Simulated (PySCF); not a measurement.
Members of one series of related molecules.

All values: PBE0/pcSseg-1 (PySCF) at GFN2-xTB geometries, gas phase, one conformer each.

(1) Rank by dipole moment, highest first.
A. `[SiH3:1][CH2:2][P:3]1[CH2:4][CH2:5][S:6][CH2:7][CH2:8]1` with Si1–C2–P3–C4 -74°, C2–P3–C4–C5 -163°, P3–C4–C5–S6 72°, C4–C5–S6–C7 -63°, C5–S6–C7–C8 62°
B. `[F:1][C:2]([F:3])=[C:4]([F:5])[P:6]1[CH2:7][CH2:8][S:9][CH2:10][CH2:11]1` with C2–C4–P6–C7 65°, C4–P6–C7–C8 163°, P6–C7–C8–S9 -72°, C7–C8–S9–C10 63°, C8–S9–C10–C11 -62°
C. `[CH2:1]1[CH2:2][P:3]([CH:4]2[CH2:5][CH2:6]2)[CH2:7][CH2:8][S:9]1` with C2–P3–C4–C5 -165°, S9–C1–C2–P3 72°, C1–C2–P3–C4 -164°, P3–C4–C5–C6 108°, C2–P3–C7–C8 65°
D. `[NH2:1][P:2]1[CH2:3][CH2:4][S:5][CH2:6][CH2:7]1` with H–N1–P2–C3 -162° and 69°, N1–P2–C3–C4 -167°, P2–C3–C4–S5 72°, C3–C4–S5–C6 -62°, C4–S5–C6–C7 62°

(2) Rank by the highest IAO charge on any atom, lowest value first.
A. `NP1CCSCC1`
B. `CP(C)P1CCSCC1`
C. `[SiH3]CP1CCSCC1`
D. `P1(/C=C/C)CCSCC1`
E. `CCP1CCSCC1`
F. `C1P(COC)CCSC1`

(3) Rank by LUMO energy, lowest first.
A. `S1CCP(CC1)/C=C/C`
B. `COCP1CCSCC1`
C. `CCP1CCSCC1`
D. `C1CSCCP1P`
E. `S1CCP(CC1)C[SiH3]`

## Answers

(1) D (1.90 D), C (1.59 D), A (1.15 D), B (0.89 D).

(2) B (+0.320 e), F (+0.431 e), E (+0.465 e), D (+0.485 e), C (+0.601 e), A (+0.625 e).

(3) A (-0.11 eV), D (0.07 eV), E (0.52 eV), B (0.71 eV), C (0.87 eV).

All values together:

```json
{"SMILES": "[SiH3]CP1CCSCC1", "formula": "C5H13PSSi", "μ (D)": "1.15", "HOMO (eV)": "-6.38", "LUMO (eV)": "0.52", "lowest IAO charge (e)": "-0.722 (C)", "highest IAO charge (e)": "+0.601 (Si)", "lowest Hirshfeld charge (e)": "-0.203 (C)", "highest Hirshfeld charge (e)": "+0.309 (Si)"}
{"SMILES": "C#CP1CCSCC1", "formula": "C6H9PS", "μ (D)": "0.89", "HOMO (eV)": "-6.31", "LUMO (eV)": "-0.03", "lowest IAO charge (e)": "-0.439 (C)", "highest IAO charge (e)": "+0.552 (P)", "lowest Hirshfeld charge (e)": "-0.116 (C)", "highest Hirshfeld charge (e)": "+0.183 (P)"}
{"SMILES": "CCP1CCSCC1", "formula": "C6H13PS", "μ (D)": "1.51", "HOMO (eV)": "-6.33", "LUMO (eV)": "0.87", "lowest IAO charge (e)": "-0.441 (C)", "highest IAO charge (e)": "+0.465 (P)", "lowest Hirshfeld charge (e)": "-0.122 (C)", "highest Hirshfeld charge (e)": "+0.145 (P)"}
{"SMILES": "C/C=C/P1CCSCC1", "formula": "C7H13PS", "μ (D)": "1.91", "HOMO (eV)": "-6.26", "LUMO (eV)": "-0.11", "lowest IAO charge (e)": "-0.439 (C)", "highest IAO charge (e)": "+0.485 (P)", "lowest Hirshfeld charge (e)": "-0.123 (C)", "highest Hirshfeld charge (e)": "+0.142 (P)"}
{"SMILES": "NP1CCSCC1", "formula": "C4H10NPS", "μ (D)": "1.90", "HOMO (eV)": "-6.31", "LUMO (eV)": "0.64", "lowest IAO charge (e)": "-0.766 (N)", "highest IAO charge (e)": "+0.625 (P)", "lowest Hirshfeld charge (e)": "-0.269 (N)", "highest Hirshfeld charge (e)": "+0.178 (P)"}
{"SMILES": "FC(F)=C(F)P1CCSCC1", "formula": "C6H8F3PS", "μ (D)": "0.89", "HOMO (eV)": "-6.59", "LUMO (eV)": "-0.16", "lowest IAO charge (e)": "-0.438 (C)", "highest IAO charge (e)": "+0.502 (C)", "lowest Hirshfeld charge (e)": "-0.124 (C)", "highest Hirshfeld charge (e)": "+0.148 (P)"}
{"SMILES": "CP(C)P1CCSCC1", "formula": "C6H14P2S", "μ (D)": "1.82", "HOMO (eV)": "-6.19", "LUMO (eV)": "0.14", "lowest IAO charge (e)": "-0.607 (C)", "highest IAO charge (e)": "+0.320 (P)", "lowest Hirshfeld charge (e)": "-0.169 (C)", "highest Hirshfeld charge (e)": "+0.109 (P)"}
{"SMILES": "COCP1CCSCC1", "formula": "C6H13OPS", "μ (D)": "1.63", "HOMO (eV)": "-6.38", "LUMO (eV)": "0.71", "lowest IAO charge (e)": "-0.438 (C)", "highest IAO charge (e)": "+0.431 (P)", "lowest Hirshfeld charge (e)": "-0.144 (O)", "highest Hirshfeld charge (e)": "+0.138 (P)"}
{"SMILES": "PP1CCSCC1", "formula": "C4H10P2S", "μ (D)": "1.11", "HOMO (eV)": "-6.42", "LUMO (eV)": "0.07", "lowest IAO charge (e)": "-0.440 (C)", "highest IAO charge (e)": "+0.303 (P)", "lowest Hirshfeld charge (e)": "-0.124 (C)", "highest Hirshfeld charge (e)": "+0.094 (P)"}
{"SMILES": "C1CP(C2CC2)CCS1", "formula": "C7H13PS", "μ (D)": "1.59", "HOMO (eV)": "-6.32", "LUMO (eV)": "0.81", "lowest IAO charge (e)": "-0.441 (C)", "highest IAO charge (e)": "+0.482 (P)", "lowest Hirshfeld charge (e)": "-0.123 (C)", "highest Hirshfeld charge (e)": "+0.155 (P)"}
```

Conformers: `[SiH3:1][CH2:2][P:3]1[CH2:4][CH2:5][S:6][CH2:7][CH2:8]1` with Si1–C2–P3–C4 -74°, C2–P3–C4–C5 -163°, P3–C4–C5–S6 72°, C4–C5–S6–C7 -63°, C5–S6–C7–C8 62°; `[CH:1]#[C:2][P:3]1[CH2:4][CH2:5][S:6][CH2:7][CH2:8]1` with C2–P3–C4–C5 -49°, P3–C4–C5–S6 -67°, C4–C5–S6–C7 65°, C5–S6–C7–C8 -66°; `[CH3:1][CH2:2][P:3]1[CH2:4][CH2:5][S:6][CH2:7][CH2:8]1` with C1–C2–P3–C4 -176°, C2–P3–C4–C5 164°, P3–C4–C5–S6 -72°, C4–C5–S6–C7 62°, C5–S6–C7–C8 -62°; `[CH3:1]/[CH:2]=[CH:3]/[P:4]1[CH2:5][CH2:6][S:7][CH2:8][CH2:9]1` with C2–C3–P4–C5 179°, C3–P4–C5–C6 -164°, P4–C5–C6–S7 72°, C5–C6–S7–C8 -62°, C6–S7–C8–C9 62°; `[NH2:1][P:2]1[CH2:3][CH2:4][S:5][CH2:6][CH2:7]1` with H–N1–P2–C3 -162° and 69°, N1–P2–C3–C4 -167°, P2–C3–C4–S5 72°, C3–C4–S5–C6 -62°, C4–S5–C6–C7 62°; `[F:1][C:2]([F:3])=[C:4]([F:5])[P:6]1[CH2:7][CH2:8][S:9][CH2:10][CH2:11]1` with C2–C4–P6–C7 65°, C4–P6–C7–C8 163°, P6–C7–C8–S9 -72°, C7–C8–S9–C10 63°, C8–S9–C10–C11 -62°; `[CH3:1][P:2]([CH3:3])[P:4]1[CH2:5][CH2:6][S:7][CH2:8][CH2:9]1` with C1–P2–P4–C5 -82°, P2–P4–C5–C6 -161°, P4–C5–C6–S7 72°, C5–C6–S7–C8 -63°, C6–S7–C8–C9 63°; `[CH3:1][O:2][CH2:3][P:4]1[CH2:5][CH2:6][S:7][CH2:8][CH2:9]1` with C1–O2–C3–P4 -67°, O2–C3–P4–C5 -67°, C3–P4–C5–C6 -162°, P4–C5–C6–S7 72°, C5–C6–S7–C8 -62°, C6–S7–C8–C9 62°; `[PH2:1][P:2]1[CH2:3][CH2:4][S:5][CH2:6][CH2:7]1` with H–P1–P2–C3 176° and 84°, P1–P2–C3–C4 163°, P2–C3–C4–S5 -72°, C3–C4–S5–C6 63°, C4–S5–C6–C7 -62°; `[CH2:1]1[CH2:2][P:3]([CH:4]2[CH2:5][CH2:6]2)[CH2:7][CH2:8][S:9]1` with C2–P3–C4–C5 -165°, S9–C1–C2–P3 72°, C1–C2–P3–C4 -164°, P3–C4–C5–C6 108°, C2–P3–C7–C8 65°.

Cost: 10 timed runs behind this (PBE0/pcSseg-1 NMR shielding; inputs of 17 to 23 atoms) needed 23 s to 2.5 min of wall time each (median 59 s), on one thread of various AMD EPYC, Arm Neoverse and Intel Xeon processors (where recorded). Some hosts were shared, so the times are rough.
